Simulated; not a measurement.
Worked example: the barrier

An elementary step of CH₁₆O₂Si₄, singlet (CH₁₂Si₄ ([CH3][Si]([SiH3])([SiH3])[SiH3]) + H₂O + H₂O → CH₁₀Si₃ ([CH3][SiH]([SiH3])[SiH3]) + SiH₄O ([OH][SiH3]) + H₂O; bonds formed: Si1–H8, Si2–O9; bonds broken: Si1–Si2, H8–O9). “Start” is the structure reached by relaxing down from the saddle towards the reactants; PBE0-D4/def2-TZVP structures. The saddle:

```
23
angstrom
Si -0.4281 -0.1601 -0.5575
Si -0.2559 0.1441 2.0044
Si 1.1700 -1.8726 -0.6204
Si -2.6042 -1.0242 -0.5806
C -0.1496 1.0497 -1.9849
H 2.1829 1.5974 0.6595
O 2.6421 1.0665 -0.0047
H -0.0649 1.1930 0.5945
O 0.4157 1.9189 1.5365
H 1.0030 -0.1660 2.7215
H -0.7926 -1.2519 1.7499
H -1.3668 0.7257 2.8042
H 0.5247 -3.1821 -0.9198
H 1.8830 -2.0055 0.6775
H 2.1586 -1.5872 -1.6944
H -3.1091 -1.0661 -1.9835
H -3.5352 -0.1709 0.2104
H -2.6443 -2.4031 -0.0273
H 0.8672 1.4443 -1.9353
H -0.2772 0.5347 -2.9403
H -0.8580 1.8808 -1.9521
H 3.4031 0.6909 0.4420
H -0.1645 2.6440 1.8002
```

Basis: def2-TZVPP and def2-QZVPP; cores frozen in the correlated methods.

Energies in eV:

| quantity | saddle | start |
| --- | --- | --- |
| Hartree–Fock, triple zeta (X = 3) | -36807.78886 | -36810.74286 |
| Hartree–Fock, quadruple zeta (X = 4) | -36809.00978 | -36811.95310 |
| MP2 correlation, X = 3 | -34.33470 | -33.40931 |
| MP2 correlation, X = 4 | -36.83747 | -35.89461 |
| CCSD(T) correlation, X = 3 | -38.37144 | -37.56494 |

Task: Work out the barrier at the basis limit: extrapolate Hartree–Fock as E(X) = E∞ + A exp(−7.88 √X) and the MP2 correlation as E(X) = E∞ + B X^−2.97 (the exponents that Neese and Valeev fitted for def2-TZVPP and QZVPP), then add CCSD(T) − MP2 in triple zeta.

Result: Each step is linear, so take the differences first (saddle − start): Hartree–Fock 2.95400 (X = 3) and 2.94332 (X = 4); MP2 correlation -0.92539 and -0.94286; CCSD(T) correlation -0.80650.
Two points give E∞ = E(4) + w [E(4) − E(3)], with w = 1/(exp(7.88 (2 − √3)) − 1) = 0.1377 for Hartree–Fock and w = 1/((4/3)^2.97 − 1) = 0.7407 for the correlation.
Hartree–Fock: 2.94332 + 0.1377 × (-0.01068) = 2.9418 eV.
MP2 correlation: -0.94286 + 0.7407 × (-0.01747) = -0.9558 eV.
CCSD(T) − MP2: -0.80650 − (-0.92539) = 0.1189 eV.
Sum: 2.9418 + (-0.9558) + 0.1189 = 2.1049 eV, or 48.54 kcal/mol. Plain CCSD(T) in triple zeta gives 2.1475 eV, so the larger basis shifts the result by -0.0426 eV.

No T1 diagnostic of these runs exceeds 0.014.

Labels in which every atom is bracketed show which atoms are joined, not bond orders.

For scale, one of the runs: CCSD(T)/def2-TZVPP, 485 basis functions, launched by `dft run in.yaml --threads 4 --pin off --events-out ev --progress --plain --max-ram 66560MiB --backend cuda --devices 0, --max-vram 37GiB`. Hardware: 4 CPU threads of an AMD EPYC 7R13 and a share of one NVIDIA H100, shared host. Wall time 7.5 min; peak host memory 2.2 GiB.
